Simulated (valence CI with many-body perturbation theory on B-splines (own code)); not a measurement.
Results of a calculation; reference values are marked as such.
# Energy levels of Th LVIII

Level of theory: relativistic CI+MBPT: five valence electrons over a frozen Dirac-Fock core [Ar] 3d10, radial functions for each j: 11 s, 11 p, 10 d, 8 f, 5 g, 2 h, with the one-electron correlation potential Σ1, the two-electron term Σ2, the three-electron term Σ3, Breit, model QED; selected CI, second order for the rest, scaled by the run's own slope (own B-spline code, finite nucleus).

No measured spectrum was set against this ion. As an estimate, large intervals hold to a few tenths of a per cent, small ones and those within an open d or f shell to about a per cent. Among the levels kept, up to 2000 cm⁻¹ of a level comes from second order outside the variational space, and about a tenth of that is noise between levels of different J, which matters for small intervals.

Levels 46 to 90 of 180, with energies above the lowest level, (4s^2 4p1/2^2 4p3/2) J=3/2. "Leading %" is the weight of the configuration and term that name the level; weights of strongly mixed levels are sums over their largest components and can fall short. In the jj column 3d3/2^4 stands for four electrons in 3d with j = 3/2.

```
No.  Configuration  Term     J  E (eV)  Leading %     Second component                     Leading jj
 46      4s 4p3 4d   2P°   3/2  711.55         29   20 % 4s 4p3 4d 4D°  4s 4p1/2^2 4p3/2 4d5/2 (92 %)
 47      4s 4p3 4d   2D°   5/2  714.69         32   22 % 4s 4p3 4d 2F°  4s 4p1/2^2 4p3/2 4d5/2 (92 %)
 48     4s2 4p 4d2   2P°   1/2  718.90         44  37 % 4s2 4p 4d2 4D°      4s^2 4p1/2 4d3/2^2 (94 %)
 49     4s2 4p 4d2   2D°   3/2  724.74         38  32 % 4s2 4p 4d2 4F°      4s^2 4p1/2 4d3/2^2 (92 %)
 50     4s2 4p 4d2   4G°   7/2  754.11         48  13 % 4s2 4p 4d2 2G°  4s^2 4p1/2 4d3/2 4d5/2 (89 %)
 51     4s2 4p 4d2   2D°   5/2  756.40         23  18 % 4s2 4p 4d2 4F°  4s^2 4p1/2 4d3/2 4d5/2 (90 %)
 52     4s2 4p 4d2   2H°   9/2  757.89         46  25 % 4s2 4p 4d2 2G°  4s^2 4p1/2 4d3/2 4d5/2 (81 %)
 53     4s2 4p 4d2   4D°   3/2  760.23         40  19 % 4s2 4p 4d2 2D°  4s^2 4p1/2 4d3/2 4d5/2 (94 %)
 54     4s2 4p 4d2   4P°   1/2  762.04         48  27 % 4s2 4p 4d2 4D°  4s^2 4p1/2 4d3/2 4d5/2 (97 %)
 55     4s2 4p2 4d    2D   3/2  769.03         30   26 % 4s2 4p2 4d 4P      4s^2 4p3/2^2 4d3/2 (91 %)
 56     4s2 4p2 4d    4D   5/2  770.00         25   25 % 4s2 4p2 4d 2F      4s^2 4p3/2^2 4d3/2 (94 %)
 57     4s2 4p2 4d    4P   1/2  770.89         46   23 % 4s2 4p2 4d 2P      4s^2 4p3/2^2 4d3/2 (92 %)
 58     4s2 4p2 4d    2F   7/2  771.25         44   27 % 4s2 4p2 4d 2G      4s^2 4p3/2^2 4d3/2 (98 %)
 59     4s2 4p2 4f   4G°   7/2  777.26         22  14 % 4s2 4p 4d2 2F°  4s^2 4p1/2 4d3/2 4d5/2 (49 %)
 60     4s2 4p2 4f   4G°   5/2  777.80         28  23 % 4s2 4p2 4f 2D°  4s^2 4p1/2 4p3/2 4f5/2 (70 %)
 61     4s2 4p2 4f   2G°   7/2  778.76         55  18 % 4s2 4p2 4f 4G°  4s^2 4p1/2 4p3/2 4f5/2 (81 %)
 62     4s2 4p2 4f   2F°   5/2  780.07         18  14 % 4s2 4p2 4f 4G°  4s^2 4p1/2 4p3/2 4f5/2 (49 %)
 63     4s2 4p2 4f   4F°   3/2  780.88         66  14 % 4s2 4p2 4f 2D°  4s^2 4p1/2 4p3/2 4f5/2 (94 %)
 64     4s2 4p2 4d    2D   3/2  783.08         70   11 % 4s2 4p2 4d 4F      4s^2 4p3/2^2 4d3/2 (96 %)
 65     4s2 4p 4d2   2P°   3/2  786.78         21  20 % 4s2 4p 4d2 4D°  4s^2 4p1/2 4d3/2 4d5/2 (79 %)
 66     4s2 4p2 4f   4G°   9/2  789.93         36  29 % 4s2 4p2 4f 2H°  4s^2 4p1/2 4p3/2 4f5/2 (63 %)
 67     4s2 4p2 4f   2F°   5/2  790.53         38  14 % 4s2 4p2 4f 4F°  4s^2 4p1/2 4p3/2 4f5/2 (67 %)
 68     4s2 4p2 4f   4D°   7/2  792.23         46  16 % 4s2 4p2 4f 4G°  4s^2 4p1/2 4p3/2 4f7/2 (67 %)
 69     4s2 4p2 4f   2D°   3/2  793.19         44  26 % 4s2 4p2 4f 4D°  4s^2 4p1/2 4p3/2 4f5/2 (85 %)
 70     4s2 4p2 4f   2P°   1/2  794.76         61  37 % 4s2 4p2 4f 4D°  4s^2 4p1/2 4p3/2 4f5/2 (97 %)
 71     4s2 4p2 4f   4F°   9/2  797.92         44  26 % 4s2 4p2 4f 4G°  4s^2 4p1/2 4p3/2 4f7/2 (89 %)
 72     4s2 4p2 4f   2D°   5/2  800.18         41  36 % 4s2 4p2 4f 4D°  4s^2 4p1/2 4p3/2 4f7/2 (94 %)
 73     4s2 4p2 4f   2F°   7/2  801.97         42  23 % 4s2 4p2 4f 2G°  4s^2 4p1/2 4p3/2 4f7/2 (82 %)
 74     4s2 4p2 4f   2F°   7/2  803.30         35  20 % 4s2 4p 4d2 4D°  4s^2 4p1/2 4p3/2 4f5/2 (29 %)
 75     4s2 4p2 4f   2H°  11/2  803.40         63  36 % 4s2 4p2 4f 4G°  4s^2 4p1/2 4p3/2 4f7/2 (99 %)
 76     4s2 4p2 4f   2G°   9/2  803.68         48  18 % 4s2 4p2 4f 2H°  4s^2 4p1/2 4p3/2 4f7/2 (67 %)
 77     4s2 4p2 4d    2F   7/2  809.95         51   38 % 4s2 4p2 4d 4D      4s^2 4p3/2^2 4d5/2 (99 %)
 78     4s2 4p2 4f   2F°   5/2  810.60         42  32 % 4s2 4p2 4f 2D°  4s^2 4p1/2 4p3/2 4f7/2 (87 %)
 79     4s2 4p2 4d    4F   9/2  811.22         63   36 % 4s2 4p2 4d 2G      4s^2 4p3/2^2 4d5/2 (99 %)
 80     4s2 4p2 4f   2P°   3/2  811.38         44  32 % 4s2 4p2 4f 2D°  4s^2 4p1/2 4p3/2 4f7/2 (83 %)
 81     4s2 4p2 4d    2P   1/2  817.32         58   25 % 4s2 4p2 4d 2S      4s^2 4p3/2^2 4d5/2 (96 %)
 82     4s2 4p2 4d    2D   5/2  828.83         74   17 % 4s2 4p2 4d 4D      4s^2 4p3/2^2 4d5/2 (99 %)
 83     4s 4p2 4d2    4F   3/2  833.11         43   27 % 4s 4p2 4d2 6G      4s 4p1/2^2 4d3/2^2 (97 %)
 84     4s2 4p 4d2   4D°   7/2  833.94         23  17 % 4s2 4p 4d2 2F°      4s^2 4p1/2 4d5/2^2 (71 %)
 85     4s2 4p 4d2   2H°   9/2  834.06         22  21 % 4s2 4p 4d2 4G°      4s^2 4p1/2 4d5/2^2 (78 %)
 86     4s2 4p 4d2   2P°   3/2  834.76         22  21 % 4s2 4p 4d2 2D°      4s^2 4p1/2 4d5/2^2 (83 %)
 87     4s2 4p 4d2   2F°   5/2  834.93         39  22 % 4s2 4p 4d2 2D°      4s^2 4p1/2 4d5/2^2 (88 %)
 88     4s2 4p2 4d    2P   3/2  838.95         44   26 % 4s2 4p2 4d 2D      4s^2 4p3/2^2 4d5/2 (96 %)
 89     4s 4p2 4d2    4F   5/2  840.20         24   16 % 4s 4p2 4d2 2F      4s 4p1/2^2 4d3/2^2 (96 %)
 90     4s2 4p2 4d    2D   5/2  844.15         51   19 % 4s2 4p2 4d 4P      4s^2 4p3/2^2 4d5/2 (95 %)
```

Where two levels of one J and parity lie close, their mixing, g and order are uncertain.

Time and hardware: the calculation behind this took 5.2 min on one thread of Arm Neoverse V1. The host was shared with other jobs.
